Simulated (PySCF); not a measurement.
An equivalent PySCF input for At⁻ (astatine, charge -1), [Rn], closed-shell 1S, with scalar relativity through the core potential:

```python
from pyscf import gto, scf, dft, mp, cc
import basis_set_exchange as bse
txt = bse.get_basis("aug-cc-pVQZ-PP", elements=["At"], fmt="nwchem", header=False, augment_diffuse=1)
cut = txt.index("\nECP")
mol = gto.M(atom="At 0 0 0", charge=-1, spin=0, symmetry="D2h",
            basis=gto.basis.parse(txt[:cut]),
            ecp={"At": gto.basis.parse_ecp(txt[cut:])})
mf = dft.UKS(mol, xc="PBE")
mf.irrep_nelec = {'Ag': (4, 4), 'B1g': (1, 1), 'B2g': (1, 1), 'B3g': (1, 1), 'B1u': (2, 2), 'B2u': (2, 2), 'B3u': (2, 2)}
mf.kernel()
```

It reaches the same state as the run whose output follows, with an energy that differs only through the grid. The run itself started from symmetry-adapted Hartree-Fock orbitals and held the occupation by maximum overlap, on a logarithmic radial grid, so the iterations belong to that start.

```
SCF conv_tol = 1e-09
number electrons alpha = 13  beta = 13
XC functionals = PBE
    J. P. Perdew, K. Burke, and M. Ernzerhof.,  Phys. Rev. Lett. 77, 3865 (1996)
    J. P. Perdew, K. Burke, and M. Ernzerhof.,  Phys. Rev. Lett. 78, 1396 (1997)
    J. P. Perdew, K. Burke, and M. Ernzerhof.,  Phys. Rev. Lett. 77, 3865 (1996)
    J. P. Perdew, K. Burke, and M. Ernzerhof.,  Phys. Rev. Lett. 78, 1396 (1997)
cycle= 1 E= -262.603216281891  delta_E= -0.00967  |g|= 0.0128  |ddm|= 0.684
cycle= 2 E= -262.603115835454  delta_E= 0.0001  |g|= 0.0191  |ddm|= 0.0683
cycle= 3 E= -262.60330922683  delta_E= -0.000193  |g|= 0.000257  |ddm|= 0.0416
cycle= 4 E= -262.603309263139  delta_E= -3.63e-08  |g|= 6.55e-05  |ddm|= 0.00107
cycle= 5 E= -262.603309267359  delta_E= -4.22e-09  |g|= 1.91e-05  |ddm|= 0.000224
cycle= 6 E= -262.603309267742  delta_E= -3.83e-10  |g|= 1.2e-07  |ddm|= 5.45e-05
converged SCF energy = -262.603309267742  <S^2> = 1.7763568e-15  2S+1 = 1
```

Energies and moments cover only the electrons outside the core potential. Spin-orbit coupling, which splits the p, d and f shells strongly at this Z, is absent. The outer electron is barely bound at this level, so radii and moments hang on the diffuse functions.
